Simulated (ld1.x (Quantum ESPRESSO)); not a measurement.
## Cr PAW: all-electron and pseudo phase curves

| Quantity | Value |
| --- | --- |
| Element | Cr (Z = 24) |
| Generator | ld1.x (Quantum ESPRESSO) 7.5 |
| Type | PAW |
| Functional | revPBE |
| Relativity | scalar-relativistic |
| Frozen core | [Ar] |
| Valence charge | 6 |
| Reference configuration | 3d5 4s0.5 4p0.5 |
| Partial waves | 4s (bound): rcut 1.85, rcutus 2.40 bohr; 4s channel at 0.35 Ry: rcut 1.85, rcutus 2.40 bohr; 4p (bound): rcut 3.75, rcutus 4.05 bohr; 4p channel at 0.25 Ry: rcut 3.75, rcutus 4.05 bohr; 3d (bound): rcut 1.95, rcutus 2.20 bohr; 3d channel at 0.4 Ry: rcut 1.95, rcutus 2.20 bohr |
| Local potential | all-electron potential smoothed inside 2.35 bohr (lloc = -1) |
| Core correction | a·sin(br)/r model core, default radius (ld1.x builds one for every PAW set, though the input has nlcc=.false.) |
| Augmentation charge | PSQ, inside the norm-conserving radii |

The phase is arctan(r·u′/u) with u = r·R(r), unwrapped; energies in Ry, scanned from -2 to 5 Ry. A pole is an energy at which the radial function vanishes at the test radius. The pseudo phase is shifted by a multiple of π to meet the all-electron one at the reference energy, and phase errors are pseudo minus all-electron; the curves can meet again beyond the range given. Levels narrower than the energy grid can be missing from the lists of poles.

| channel | radius (bohr) | reference energy (Ry) | poles, all-electron | poles, pseudo | unbroken range about the reference energy with phases within 0.05 rad | phase error 1 Ry above the reference energy (rad) |
| --- | --- | --- | --- | --- | --- | --- |
| s | 4.38 | -0.33 | -0.06, 2.36 | -0.06, 2.30, 3.04 | below 2.7 | -0.000 |
| p | 4.38 | -0.10 | 0.41, 2.91 | 0.41, 2.44, 4.88 | below 1.2 | -0.003 |
| d | 4.38 | -0.26 | -0.24, 1.30, 3.90 | -0.24, 1.30, 3.97 | below 2.4 | +0.000 |

Phases in the d channel:

| E (Ry) | all-electron | pseudo |
| --- | --- | --- |
| -2.00 | 1.411 | 1.411 |
| -1.76 | 1.401 | 1.401 |
| -1.52 | 1.389 | 1.389 |
| -1.28 | 1.373 | 1.373 |
| -1.04 | 1.352 | 1.352 |
| -0.80 | 1.321 | 1.321 |
| -0.56 | 1.269 | 1.269 |
| -0.32 | 0.987 | 0.987 |
| -0.08 | -1.901 | -1.901 |
| 0.16 | -2.139 | -2.139 |
| 0.40 | -2.897 | -2.897 |
| 0.64 | -4.152 | -4.152 |
| 0.88 | -4.514 | -4.514 |
| 1.12 | -4.650 | -4.650 |
| 1.36 | -4.732 | -4.732 |
| 1.60 | -4.800 | -4.800 |
| 1.84 | -4.880 | -4.878 |
| 2.08 | -5.017 | -5.011 |
| 2.32 | -5.447 | -5.413 |
| 2.56 | -7.007 | -6.938 |
| 2.80 | -7.545 | -7.527 |
| 3.04 | -7.691 | -7.681 |
| 3.28 | -7.761 | -7.753 |
| 3.52 | -7.804 | -7.798 |
| 3.76 | -7.837 | -7.830 |
| 4.00 | -7.865 | -7.857 |
| 4.24 | -7.891 | -7.882 |
| 4.48 | -7.920 | -7.907 |
| 4.72 | -7.956 | -7.936 |
| 4.96 | -8.008 | -7.973 |

Timing: the run behind this needed 2.7 s on one thread (processor not recorded).
